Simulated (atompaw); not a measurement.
## neodymium (Nd): PAW (atompaw) pseudisation with PBEsol, scalar-relativistic reference atom.

The input file (atompaw 4.2.0.5):

```
Nd 60
GGA-PBESOL scalarrelativistic loggrid 2001 logderivrange -5 5 251
6 6 5 4 0 0
6 1 0
5 2 1
4 3 3
0 0 0
c
c
c
c
v
v
c
c
c
v
v
c
c
v
c
2
3.00 2.60 2.60 2.25
n
n
y
3.45
n
custom polynom vanderbiltortho besselshape
bessel
2.55
3.00
2.85
2.85
3.00
3.00
PWSCFOUT
UPFDX 0.0125d0 UPFXMIN -7.d0 UPFZMESH 60.d0
END
```

Command:

```bash
atompaw < Nd.input > Nd.log
```

The program printed (summary file):

```
Completed calculations for Nd (AE)

 Exchange-correlation type: GGA, Perdew-Burke-Ernzerhof modified (PBEsol)

 Radial integration grid is logarithmic
 r0 =   1.1230283E-04 h =   6.7381698E-03   n =      2001 rmax =   8.0000000E+01

 Scalar relativistic calculation

 AEatom converged in  44 iterations
   nz     =  60.00
   delta  =       1.149791199828E-15

 All Electron Orbital energies:
  n  l      occupancy      energy
  1  0      2.0000000E+00 -3.1891468E+03
  2  0      2.0000000E+00 -5.1625344E+02
  3  0      2.0000000E+00 -1.1242789E+02
  4  0      2.0000000E+00 -2.2742396E+01
  5  0      2.0000000E+00 -3.2136606E+00
  6  0      2.0000000E+00 -2.8621291E-01
  2  1      6.0000000E+00 -4.6159517E+02
  3  1      6.0000000E+00 -9.5193591E+01
  4  1      6.0000000E+00 -1.7085579E+01
  5  1      6.0000000E+00 -1.8137392E+00
  6  1      0.0000000E+00 -9.7484443E-02
  3  2      1.0000000E+01 -7.1270484E+01
  4  2      1.0000000E+01 -9.0424034E+00
  5  2      1.0000000E+00 -2.1621902E-01
  4  3      3.0000000E+00 -5.1031200E-01

 Total energy
   Total                    :   -19240.80062689947954

 ---
 Completed calculations for Nd (SC)

 Exchange-correlation type: GGA, Perdew-Burke-Ernzerhof modified (PBEsol)

 Radial integration grid is logarithmic
 r0 =   1.1230283E-04 h =   6.7381698E-03   n =      2001 rmax =   8.0000000E+01

 Scalar relativistic calculation

 SCatom converged in   4 iterations
   nz     =  60.00
   delta  =       1.508462761894E-15

 Valence Electron Orbital energies:
  n  l      occupancy      energy
   5  0      2.0000000E+00 -3.2136606E+00
   6  0      2.0000000E+00 -2.8621291E-01
   5  1      6.0000000E+00 -1.8137392E+00
   6  1      0.0000000E+00 -9.7484442E-02
   5  2      1.0000000E+00 -2.1621902E-01

 Total energy
   Total                    :   -19240.80062690109116
   Valence                  :     -491.87850706317522

 PAW parameters:
       lmax =            2
         rc =    3.0056744871783279
        irc =         1514
   rc_shape =    2.6090723931438538
    rc_vloc =    2.6090723931438538
    rc_core =    2.2648004316109334
   Vloc: truncated form - Vps(r)=A.sin(qr)/r for r<rc
   Projector type: polynomial pseudization + Vanderbilt ortho.
   Bessel compensation charge shape zeroed at   2.6091E+00

 Number of basis functions     6
 No.   n  nodes  l      Energy         Cp coeff         Occ
  1    5    4    0   -0.3213661E+01 -0.2099874E+00  0.2000000E+01
  2    6    5    0   -0.2862129E+00  0.1798659E+02  0.2000000E+01
  3    5    3    1   -0.1813739E+01  0.6665482E+01  0.6000000E+01
  4    6    4    1   -0.9748444E-01  0.3107247E+03  0.0000000E+00
  5    5    2    2   -0.2162190E+00 -0.8980305E+01  0.1000000E+01
  6  999    3    2    0.3450000E+01  0.6620224E+01  0.0000000E+00

 Eigenvalues of overlap operator (in the basis of projectors):
    1        5.52196341E-01
    2        1.70713251E+00
    3        1.81635729E+00
    4        2.08090859E+01
    5        2.75123559E+01
    6        2.10582504E+02

 Orbital leakage outside PAW augmentation regions
   orb  is_core?  %out_of_sphere
   1 0    T           0.00
   2 0    T           0.00
   3 0    T           0.00
   4 0    T           0.00
   5 0    F           0.60
   6 0    F          80.39
   2 1    T           0.00
   3 1    T           0.00
   4 1    T           0.00
   5 1    F           2.91
   6 1    F          94.20
   3 2    T          -0.00
   4 2    T           0.00
   5 2    F          38.04
   4 3    T           0.94

 Summary of PAW energies
   Total valence energy     :   -491.87850485510290
   Smooth energy            :     28.10281102089842
   One center               :   -519.98131587600130
   Smooth kinetic           :     12.69584003816008
   Vloc energy              :     13.23516245932140
   Smooth exch-corr         :     -7.98634350610543
   One-center xc            :   -428.53798005987210
```

The run took about 13 s on one core of a shared server CPU.
